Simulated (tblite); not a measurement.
Record of a relaxation.

CH14N2OSi4.
Bonds: C1–N2, N2–Si3, Si3–O4, O4–Si5, Si5–N6, N6–Si7, N6–Si8. Hydrogens: H9, H10, H11 on C1; H12 on N2; H13, H14 on Si3; H15, H16 on Si5; H17, H18, H19 on Si7; H20, H21, H22 on Si8.

Computed with GFN2-xTB (tblite), gas phase: L-BFGS steps from a force-field or distance-geometry start until the largest atomic force falls under 0.01 eV/Å. 5 of its 220 geometries are shown.

Step 0: E = -714.5159 eV, largest atomic force 2.900 eV/Å
```
atom  x, y, z in Å  |  force x, y, z in eV/Å
C1      4.221   -0.424   -0.675   -0.279  -0.329  -0.413
N2      3.087   -0.883    0.129   -1.298   0.050  -0.763
Si3     1.918    0.419    0.362   -0.989  -1.035  -0.596
O4      0.576    0.103   -0.700   -0.041   1.561   2.444
Si5    -0.773    0.901   -0.032   -0.213  -0.664  -1.925
N6     -2.339    0.240   -0.626    0.731   0.021   1.577
Si7    -3.600    1.014    0.394    0.509  -0.144  -0.270
Si8    -2.390   -1.536   -0.476   -0.440   0.351  -0.074
H9      3.808   -0.309   -1.691    0.805   0.591   0.085
H10     4.579    0.510   -0.221    0.109  -0.483  -0.539
H11     5.017   -1.184   -0.749   -0.234   0.280   0.390
H12     2.617   -1.627   -0.446    0.573   0.580   0.991
H13     1.353    0.398    1.737    0.669  -0.194  -0.388
H14     2.478    1.755    0.120   -0.218  -0.226  -0.137
H15    -0.713    0.766    1.413   -0.036   0.026   0.077
H16    -0.723    2.316   -0.460    0.028  -0.394   0.108
H17    -2.997    1.149    1.743   -0.382   0.113  -0.186
H18    -4.766    0.133    0.537    0.093   0.142  -0.202
H19    -3.956    2.335   -0.142    0.160  -0.263  -0.031
H20    -3.269   -2.079   -1.528    0.172   0.222   0.009
H21    -1.078   -2.156   -0.487    0.097  -0.011  -0.084
H22    -3.060   -1.823    0.810    0.185  -0.195  -0.073
```

Step 55: E = -716.1646 eV, largest atomic force 0.107 eV/Å
```
atom  x, y, z in Å  |  force x, y, z in eV/Å
C1      4.239   -0.604   -0.801   -0.047  -0.034   0.018
N2      2.815   -0.627   -0.592   -0.014   0.095  -0.047
Si3     1.997    0.468    0.422    0.001   0.017   0.008
O4      0.420    0.111    0.266    0.039   0.045  -0.026
Si5    -0.874    1.064    0.390   -0.022  -0.021   0.003
N6     -2.278    0.097    0.114   -0.022  -0.019  -0.035
Si7    -3.773    0.941    0.387    0.045  -0.008   0.038
Si8    -2.272   -1.576   -0.389    0.022   0.005  -0.002
H9      4.476   -0.600   -1.870    0.017   0.009   0.055
H10     4.640    0.296   -0.343   -0.015  -0.004  -0.072
H11     4.733   -1.462   -0.339    0.007  -0.061  -0.001
H12     2.356   -1.445   -0.955    0.010  -0.029  -0.021
H13     2.335    0.330    1.842   -0.034   0.022   0.050
H14     2.236    1.843   -0.026    0.024  -0.033   0.014
H15    -0.903    1.636    1.738    0.006  -0.026  -0.009
H16    -0.772    2.126   -0.614   -0.035  -0.025   0.008
H17    -3.811    1.372    1.787   -0.040  -0.015  -0.031
H18    -4.860    0.019    0.071    0.001   0.001   0.023
H19    -3.821    2.118   -0.479    0.003   0.028  -0.023
H20    -3.117   -1.699   -1.587    0.006   0.032   0.027
H21    -0.922   -2.020   -0.712    0.013   0.030   0.039
H22    -2.854   -2.369    0.703    0.035  -0.008  -0.016
```

Step 110: E = -716.2094 eV, largest atomic force 0.018 eV/Å
```
atom  x, y, z in Å  |  force x, y, z in eV/Å
C1      4.151   -0.746   -0.810   -0.005   0.008  -0.003
N2      2.734   -0.488   -0.773   -0.017  -0.006   0.002
Si3     2.018    0.525    0.403   -0.001   0.002   0.014
O4      0.430    0.405    0.107   -0.002  -0.003   0.002
Si5    -0.923    1.217    0.417   -0.001   0.008  -0.001
N6     -2.251    0.155    0.099    0.003  -0.001  -0.003
Si7    -3.817    0.866    0.352    0.007   0.003  -0.004
Si8    -2.078   -1.522   -0.351   -0.006  -0.009   0.007
H9      4.462   -1.023   -1.819   -0.006  -0.004  -0.004
H10     4.673    0.163   -0.522    0.009   0.000   0.004
H11     4.452   -1.543   -0.121    0.011  -0.012  -0.005
H12     2.190   -1.262   -1.127    0.001  -0.002   0.000
H13     2.219    0.149    1.810   -0.003   0.005  -0.006
H14     2.482    1.892    0.166   -0.001   0.006   0.002
H15    -0.918    1.622    1.824    0.000  -0.001   0.003
H16    -0.967    2.374   -0.475   -0.004  -0.005  -0.002
H17    -3.942    1.282    1.751    0.000   0.000   0.000
H18    -4.815   -0.149    0.023    0.001   0.004  -0.003
H19    -3.947    2.040   -0.512    0.000  -0.005   0.003
H20    -2.910   -1.745   -1.540    0.000   0.002  -0.011
H21    -0.687   -1.837   -0.646    0.007   0.009  -0.003
H22    -2.566   -2.355    0.757    0.010   0.000   0.008
```

Step 164: E = -716.2187 eV, largest atomic force 0.036 eV/Å
```
atom  x, y, z in Å  |  force x, y, z in eV/Å
C1      3.887   -0.925   -0.907    0.006  -0.003   0.012
N2      2.538   -0.504   -0.630   -0.020   0.007   0.007
Si3     2.074    0.611    0.579    0.008  -0.006   0.004
O4      0.455    0.595    0.531    0.010  -0.017  -0.017
Si5    -0.957    1.360    0.528   -0.008  -0.007  -0.010
N6     -2.171    0.209    0.066   -0.005   0.002   0.002
Si7    -3.813    0.767    0.197    0.000   0.005   0.010
Si8    -1.760   -1.433   -0.348   -0.006   0.009   0.012
H9      4.043   -1.028   -1.983    0.001   0.002  -0.018
H10     4.573   -0.173   -0.526    0.017   0.029  -0.002
H11     4.130   -1.880   -0.432    0.007  -0.015   0.022
H12     1.851   -1.174   -0.944   -0.012  -0.012  -0.011
H13     2.426    0.267    1.964   -0.013  -0.007  -0.017
H14     2.588    1.936    0.221   -0.021  -0.009   0.005
H15    -1.177    1.847    1.889   -0.021   0.007   0.007
H16    -0.922    2.439   -0.457    0.006   0.020   0.001
H17    -4.115    1.060    1.601   -0.009   0.001   0.003
H18    -4.683   -0.292   -0.306    0.011  -0.002   0.004
H19    -3.974    1.990   -0.592    0.036  -0.004   0.000
H20    -2.794   -1.909   -1.269   -0.027  -0.005  -0.013
H21    -0.468   -1.472   -1.027    0.016   0.001  -0.023
H22    -1.739   -2.272    0.856    0.025   0.004   0.021
```

Step 219: E = -716.2549 eV, largest atomic force 0.009 eV/Å
```
atom  x, y, z in Å  |  force x, y, z in eV/Å
C1      3.973   -0.862   -0.849    0.004   0.001   0.001
N2      2.579   -0.543   -0.672    0.001  -0.003   0.003
Si3     1.995    0.507    0.544   -0.001   0.000  -0.005
O4      0.388    0.450    0.351    0.000   0.005  -0.001
Si5    -0.963    1.308    0.525    0.001   0.001  -0.007
N6     -2.225    0.214    0.075   -0.004   0.000   0.007
Si7    -3.841    0.839    0.177   -0.004   0.004   0.003
Si8    -1.782   -1.415   -0.365    0.000  -0.001  -0.006
H9      4.173   -1.128   -1.889   -0.003  -0.002  -0.005
H10     4.564    0.014   -0.594    0.001   0.003   0.007
H11     4.302   -1.690   -0.211   -0.006  -0.004   0.002
H12     1.968   -1.286   -0.980    0.001   0.001   0.001
H13     2.252    0.125    1.940    0.001   0.005  -0.002
H14     2.504    1.852    0.275   -0.004  -0.001   0.000
H15    -1.086    1.723    1.923    0.007  -0.005   0.004
H16    -0.922    2.457   -0.377    0.005   0.001   0.001
H17    -4.183    1.076    1.584   -0.005   0.000  -0.006
H18    -4.735   -0.147   -0.424    0.003  -0.002   0.008
H19    -3.896    2.109   -0.550   -0.001  -0.002   0.001
H20    -3.039   -2.104   -0.664   -0.001   0.002  -0.002
H21    -0.930   -1.394   -1.558    0.003  -0.005  -0.004
H22    -1.105   -2.085    0.748    0.003   0.002  -0.001
```

**Question.** Summarise the path.

**Answer.** The energy falls by 167.79 kJ/mol from step 0 to step 219; nine tenths of that is first reached at step 35. It rises by more than 0.2 meV at steps 17 and 162. The largest force goes from 2.900 to 0.009 eV/Å. Among the bonds Si3–O4 changes most, from 1.740 to 1.620 Å; the atoms move by 0.922 Å rms after alignment.

The cost below is that of the whole relaxation. Time: 2.4 s of wall time. Hardware: an Intel Xeon 6975P-C with one thread, on a shared host.
